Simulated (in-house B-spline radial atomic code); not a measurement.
Ca⁺. Computed with a B-spline radial atomic code. Model: all-electron spherical atom, spin shells full or empty, radial basis limit, no spin-orbit coupling: exact exchange with a local potential (Slater, KLI or optimised effective potential, whose far tail is KLI's), no correlation.

Empty minority-spin level lies below the highest occupied level: each spin potential is zero at infinity, spin occupations fixed.

The run also made RPA and GW results, which its time includes.

The Slater potential averages the orbital exchange potentials with the orbital densities as weights, KLI adds orbital constants, and the optimised effective potential minimises the exact-exchange energy among local potentials. So their energies lie above Hartree-Fock in the order OEP, KLI, Slater. All fall off as −1/r, unlike LDA and GGA exchange.

Command:
```bash
python run_gw.py task.json out
```
Settings (nuclear radius in fm, other lengths in bohr, energies in hartree):
```
Z                      20
electrons              19
configuration          [Ar] 4s1
hamiltonian            x2c
method                 kli
lmax                   9
rms_radius             3.4776
spin_polarised         True
box_radius             23.78
intervals              106
ion_configuration      [Ne] 3s2 3p6
```

Cost of the run: 6.9 s on 1 thread of Intel(R) Xeon(R) 6975P-C (Granite Rapids), with other jobs on the host.

Given: hamiltonian one-electron scalar X2C; mean-field start exchange-only KLI.

Computed: energy above Hartree-Fock 8.0742 millihartree.

```csv
radius (bohr),r times exchange potential up (hartree bohr),r times exchange potential down (hartree bohr)
0.0025,-0.040162,-0.040697
0.00311,-0.049896,-0.050562
0.00387,-0.061969,-0.062798
0.00482,-0.076958,-0.077991
0.00599,-0.095227,-0.096511
0.00746,-0.11784,-0.11944
0.00928,-0.14524,-0.14723
0.0116,-0.17906,-0.18156
0.0144,-0.21804,-0.22114
0.0179,-0.26366,-0.26752
0.0223,-0.31582,-0.32064
0.0277,?,?
0.0345,-0.42945,-0.43696
0.0429,-0.48269,-0.49209
0.0534,-0.52462,-0.53642
0.0664,-0.54665,-0.56146
0.0827,-0.54423,-0.56288
0.103,-0.53009,-0.55357
0.128,-0.55145,-0.58064
0.159,?,?
0.198,-0.78732,-0.83172
0.247,-0.91344,-0.9688
0.307,-0.97974,-1.0489
0.382,-0.95403,-1.041
0.475,-0.81617,-0.92579
0.591,-0.64359,-0.77904
0.736,-0.72195,-0.88798
0.916,-0.9152,-1.1263
1.14,-1.0254,-1.2946
1.42,-1.0199,-1.3617
1.76,-0.91032,-1.3383
2.2,-0.76184,-1.2614
2.73,-0.76319,-1.1791
3.4,-0.87442,-1.1124
4.23,-0.9516,-1.0681
5.27,-0.98681,-1.041
6.55,-0.99774,-1.0251
```

What belongs in the row 0.0277?

r times exchange potential up (hartree bohr): -0.37168; r times exchange potential down (hartree bohr): -0.37769.

What belongs in the row 0.159?

r times exchange potential up (hartree bohr): -0.64741; r times exchange potential down (hartree bohr): -0.68334.

| occupied | level (hartree) | Hartree-Fock level (hartree) |
| --- | --- | --- |
| 1s up | -145.47 | -150.36 |
| 1s down | -145.69 | -150.36 |
| 2s up | -15.716 | -17.211 |
| 2s down | -15.942 | -17.206 |
| 2p up | ? | ? |
| 2p down | -13.019 | -13.882 |
| 3s up | -2.0431 | -2.5082 |
| 3s down | -2.2765 | -2.4964 |
| 3p up | -1.3418 | -1.583 |
| 3p down | ? | ? |
| 4s up | -0.41814 | -0.41822 |

What belongs in the row 2p up?

level (hartree): -12.792; Hartree-Fock level (hartree): -13.884.

What belongs in the row 3p down?

level (hartree): -1.574; Hartree-Fock level (hartree): -1.5784.

```csv
empty,level (hartree)
3d down,-0.57904
4s down,?
4p down,-0.37606
3d up,-0.3755
4p up,-0.31166
5s down,-0.21693
4d down,-0.20498
5s up,-0.19475
```

What belongs in the row 4s down?

level (hartree): -0.51801.

The highest level, 4s up, differs from Hartree-Fock by +0.0022 eV and the deepest, 1s down, by +127 eV: a local potential can match the highest level but can't give each shell its own exchange.
